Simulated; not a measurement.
The gradient vanishes at this geometry of [GeH3]−.

```xyz
4

Ge     0.0000     0.0000     0.0000
H      1.5272     0.0000     0.0000
H     -0.7636     1.3226     0.0000
H     -0.7636    -1.3226     0.0000
```
Charge -1, spin multiplicity 1.

### Question
A frequency calculation with Hartree-Fock/def2-TZVPD, restricted follows. What does it show?

### Answer
First-order saddle, 1143i cm⁻¹. Harmonic wavenumbers (cm⁻¹): 1143i, 863, 863, 2219, 2219, 2248. The lowest imaginary mode moves mainly H2, H3, H4. Stepping along it and relaxing lowers the energy by 38.7 kcal/mol: the bonds are kept, in a shape that is pyramidal, angles summing to 284° (that point against this one: Ge–H 1.61 against 1.53 Å; sorted bond angles differing by up to 25°), and the point group is then C3v (minimum).
